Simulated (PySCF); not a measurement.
Isomers of C2H5NOSi, mass 87.014 u with the commonest isotopes. Level of theory: PBE0-D3(BJ)/def2-SVP geometry optimisation, gas phase (PySCF). One conformer each, none proved a minimum here; rigid rotors.

Problem. Order these by dipole moment, largest first.
A. `[SiH3:1][O:2][C@H:3]1[CH:4]=[N:5]1` with Si1–O2–C3–C4 -43°
B. `[SiH3:1][O:2][C:3]1=[N:4][CH2:5]1` with Si1–O2–C3–N4 2°
C. `[N:1]#[C:2][CH2:3][O:4][SiH3:5]` with C2–C3–O4–Si5 179°
D. `[CH3:1][O:2][SiH2:3][C:4]#[N:5]` with C1–O2–Si3–C4 60°
E. `[CH:1]#[C:2][Si@H:3]([NH2:4])[OH:5]` with C2–Si3–N4–H -58° and 150°, C2–Si3–O5–H -26°

Solution. C (4.16 D), D (3.04 D), B (1.95 D), A (1.79 D), E (0.90 D).

Problem. Order these by out-of-plane moment Σ m c² = (Ia + Ib − Ic)/2, largest first.
A. `[N:1]#[C:2][CH2:3][O:4][SiH3:5]` with C2–C3–O4–Si5 179°
B. `[SiH3:1][O:2][C@H:3]1[CH:4]=[N:5]1` with Si1–O2–C3–C4 -43°
C. `[CH3:1][O:2][SiH2:3][C:4]#[N:5]` with C1–O2–Si3–C4 60°
D. `[CH3:1][Si@H:2]([OH:3])[C:4]#[N:5]` with C1–Si2–O3–H -178°
E. `[CH:1]#[C:2][Si@H:3]([NH2:4])[OH:5]` with C2–Si3–N4–H -58° and 150°, C2–Si3–O5–H -26°
F. `[H]/[N:1]=[CH:2]\[SiH2:3][CH:4]=[O:5]` with N1–C2–Si3–C4 -116°, C2–Si3–C4–O5 116°

Solution. F (17.51 u·Å²), B (15.23 u·Å²), D (13.75 u·Å²), E (12.19 u·Å²), C (8.17 u·Å²), A (4.58 u·Å²).

Problem. Order these by rotational constant B, largest first.
A. `[SiH3:1][O:2][C:3]1=[N:4][CH2:5]1` with Si1–O2–C3–N4 2°
B. `[N:1]#[C:2][CH2:3][O:4][SiH3:5]` with C2–C3–O4–Si5 179°
C. `[SiH3:1][O:2][C@H:3]1[CH:4]=[N:5]1` with Si1–O2–C3–C4 -43°
D. `[H]/[N:1]=[CH:2]\[SiH2:3][CH:4]=[O:5]` with N1–C2–Si3–C4 -116°, C2–Si3–C4–O5 116°
E. `[CH3:1][O:2][SiH2:3][C:4]#[N:5]` with C1–O2–Si3–C4 60°
F. `[CH3:1][Si@H:2]([OH:3])[C:4]#[N:5]` with C1–Si2–O3–H -178°

Solution. F (2852 MHz), C (2745 MHz), E (2595 MHz), A (2276 MHz), D (1958 MHz), B (1599 MHz).

```csv
SMILES,point group,Ia (u·Å²),Ib (u·Å²),Ic (u·Å²),κ,μa (D),μb (D),μc (D)
N#CCO[SiH3],Cs,20.30,316.14,327.28,-1.00,3.49,2.26,0.01
[SiH3]OC1=NC1,near Cs,32.40,222.04,244.87,-0.97,1.59,1.13,0.06
[H]/N=C\[SiH2]C=O,C1,55.31,258.16,278.45,-0.96,0.13,1.69,0.73
CO[SiH2]C#N,C1,71.57,194.74,249.96,-0.77,2.74,0.89,0.98
[SiH3]O[C@H]1C=N1,C1,48.34,184.08,201.96,-0.94,0.59,0.04,1.69
C[Si@H](O)C#N,C1,85.16,177.21,234.87,-0.63,2.94,0.34,0.94
C#C[Si@H](N)O,C1,81.24,174.95,231.81,-0.65,0.53,0.17,0.71
```

Time and hardware: 7 timed runs behind this (PBE0-D3(BJ)/def2-SVP geometry optimisation; inputs of 10 atoms) took 16 to 70 s of wall time each (median 28 s), on one thread of Arm Neoverse V1 or Arm Neoverse V2 (where recorded). Some hosts were shared with other jobs, which can slow a run.
